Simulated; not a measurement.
Polarisability of neutral hassium, [Rn] 5f14 6d6 7s2, at imaginary frequency. Calculated with a radial shooting solver on a logarithmic mesh with Libxc functionals: non-relativistic Kohn-Sham, LDA (Slater exchange, Perdew-Wang correlation), spin-polarised, spherical densities, point nucleus; open shells are filled with parallel spins first (spin-orbit coupling, left out, can overturn this in heavy ions); relativity is left out, which matters for an element this heavy. Response by self-consistent Sternheimer equations with the Hartree and adiabatic LDA kernel.

| w (hartree) | alpha1(iw) (bohr^3) |
|---|---|
| 0.00266 | 96.40 |
| 0.0143 | 95.57 |
| 0.0360 | 91.25 |
| 0.0697 | 80.13 |
| 0.118 | 62.72 |
| 0.186 | 44.52 |
| 0.280 | 30.09 |
| 0.413 | 20.07 |
| 0.605 | 13.28 |
| 0.892 | 8.580 |
| 1.35 | 5.249 |
| 2.12 | 2.931 |
| 3.59 | 1.430 |
| 6.94 | 0.5561 |
| 17.5 | 0.1287 |

Static values: alpha1 = 96.43 bohr^3 (14.29 angstrom^3; uncoupled 200.0). C6 = 1285, triple-dipole C9 = 84420 atomic units. One-pole (London) frequency 4 C6 / (3 alpha1^2) = 0.184 hartree, against 0.160 for minus the highest occupied eigenvalue. The dipole shielding factor is 1.000, as the force sum rule N/Z = 1.000 demands. Recommended static value: 36 bohr^3 (Schwerdtfeger and Nagle, 2023 table).

Time and hardware: the calculation behind this needed 3 s (wall time) on one thread (processor not recorded).
